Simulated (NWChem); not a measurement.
System: AlH₄OF; SMILES of its parts O.[F][AlH2]

Input file for NWChem:

```
start job
memory heap 200 mb stack 900 mb global 1100 mb
geometry units angstroms noautosym nocenter noautoz
  Al     0.691948    -0.216449     0.036932
  H      1.450695    -0.322727     1.425106
  H      1.431286     0.044885    -1.352358
  F     -0.770281    -1.081226    -0.066935
  O     -0.436612     1.450195     0.134685
  H     -1.315806     1.036854     0.080629
  H     -0.361575     2.048397    -0.621035
end
basis spherical
  * library def2-tzvp
end
dft
  xc xpbe96 cpbe96
  iterations 150
end
property
  efieldgrad
end
task dft property
```

Coordinates come from a PBE0/def2-SVP optimisation.

Vzz is the largest principal value of the second derivative of the potential at the nucleus (NWChem prints the opposite sign); η is the asymmetry. Non-relativistic.

Atoms are numbered as in the input.

Task: Predict the main results of this run. (PBE/def2-TZVP.) Quantities: Vzz Al1 (a.u.); η Al1; Vzz O5 (a.u.); η O5.

Result: 
```
Quantity         Value
--------------  ------
Vzz Al1 (a.u.)   0.889
η Al1             0.55
Vzz O5 (a.u.)   -1.534
η O5              0.71
```
